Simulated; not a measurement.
Question: Predict a relaxed structure of cis-RuH2(dmpe)2 (C₁₂H₃₄P₄Ru), charge 0, singlet, at PBE-D4/def2-SVP.

Answer: 
Cartesian coordinates in Å:
```
C 1.3492 -0.7484 2.7446
C 2.3950 -2.4621 0.7477
C 3.1481 0.2872 0.7392
C 2.7619 1.7406 0.4745
C 2.4229 1.8995 -2.4063
C 0.8525 3.5474 -0.7059
C -1.9824 -2.1081 -2.6259
C -0.7424 -3.5989 -0.5493
C -2.8149 -1.7155 0.1295
C -3.2307 -0.2481 0.2032
C -1.7993 0.9611 2.3981
C -2.4706 2.4979 0.1168
P 1.6010 -0.7864 0.8947
P 1.4268 1.7907 -0.8483
P -1.2711 -1.8643 -0.9330
P -1.7263 0.8456 0.5359
Ru 0.0566 -0.0267 -0.6466
H 1.0262 -0.7353 -1.7829
H -0.6968 0.5794 -1.9876
H 2.2499 -1.0819 3.3015
H 0.4973 -1.4075 3.0084
H 1.0879 0.2821 3.0558
H 3.3117 -2.5392 1.3687
H 2.6473 -2.6379 -0.3167
H 1.6824 -3.2470 1.0687
H 3.7158 -0.1251 -0.1232
H 3.7903 0.1778 1.6398
H 3.6351 2.3649 0.1855
H 2.3150 2.1976 1.3846
H 3.1035 2.7760 -2.4171
H 3.0042 0.9639 -2.5165
H 1.7212 1.9559 -3.2614
H 1.6889 4.2650 -0.8344
H 0.0842 3.7391 -1.4802
H 0.3900 3.7034 0.2881
H -2.6569 -2.9876 -2.6826
H -1.1434 -2.2294 -3.3388
H -2.5292 -1.1891 -2.9119
H -1.5488 -4.3309 -0.7615
H -0.4605 -3.6694 0.5192
H 0.1472 -3.8480 -1.1602
H -2.5359 -2.0932 1.1376
H -3.6292 -2.3677 -0.2543
H -4.0185 -0.0699 0.9668
H -3.6373 0.0879 -0.7755
H -2.7804 1.3327 2.7613
H -1.6032 -0.0385 2.8333
H -1.0012 1.6457 2.7507
H -3.4805 2.6191 0.5611
H -1.8188 3.3115 0.4910
H -2.5334 2.5842 -0.9860
```
Point group C2 (tolerance 0.1 Å). The metal has 6 neighbours: P 2.31 Å, P 2.29 Å, P 2.28 Å, P 2.31 Å, H 1.65 Å, H 1.65 Å. This is one stationary point.

In the def2 sets Ru takes a core potential; there is no spin–orbit coupling. Single mean-field runs in def2-SVP are fitted with def2-universal-jkfit.

Cost: the PBE-D4/def2-SVP relaxation behind this (51 atoms in its input) took 47 s of wall time on one NVIDIA H100 GPU, with 4 threads of AMD EPYC 7R13. Launch command: `dft run in.yaml --threads 4 --pin off --events-out ev --progress --plain --max-ram 66560MiB --backend cuda --devices 0, --max-vram 37GiB`. The host and GPU were shared with other jobs. The program was a development build.
